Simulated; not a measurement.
Computed with an electronic-structure code on PBE0-D4/def2-TZVP structures; ΔE is electronic, products minus reactants. CCSD(T)/CBS is the MP2 limit (def2-TZVPP, def2-QZVPP) plus CCSD(T) − MP2 in def2-TZVPP, frozen cores. Functionals use def2-TZVPP. B3LYP here is the variant with VWN-RPA as its local correlation; programs differ in this. For Ge outer-core shells are correlated without core-valence functions, which leaves a few kJ/mol of doubt a bond. Scalar relativity is left out up to krypton. One conformer a species, not always the lowest.

Reaction (formal exchange of groups at a C–C bond): `CC1(O)CCCC1` + `[OH][GeH]([OH])[SiH3]` → `[CH3][Ge]([OH])([OH])[SiH3]` + `OC1CCCC1`

Question: Is it downhill or uphill in electronic energy at CCSD(T)/CBS, and by how much? (Estimate.)

Answer: the program gave: Downhill: ΔE = -29.4 kJ/mol.

Question: What do these levels give: B2PLYP, B3LYP, HF/def2-TZVPP, CCSD/def2-TZVPP, CCSD(T)/def2-TZVPP, MP2/CBS(def2)? (Best estimate.)

Answer: Computed: B2PLYP -31.6, B3LYP -33.1, HF/def2-TZVPP -29.4, CCSD/def2-TZVPP -30.1, CCSD(T)/def2-TZVPP -29.4, MP2/CBS(def2) -30.3 kJ/mol.

Largest T1 diagnostic among the species: 0.013.

Wall-clock times of runs on species here: PBE0-D4/def2-TZVP vibrational analysis (2 runs), 80 s to 1.7 min each. They ran on 2 to 4 threads of AMD EPYC 7R13 or Intel Xeon Platinum 8488C, plus one NVIDIA H100 GPU for one of the runs. Shared hosts and GPUs; development build.
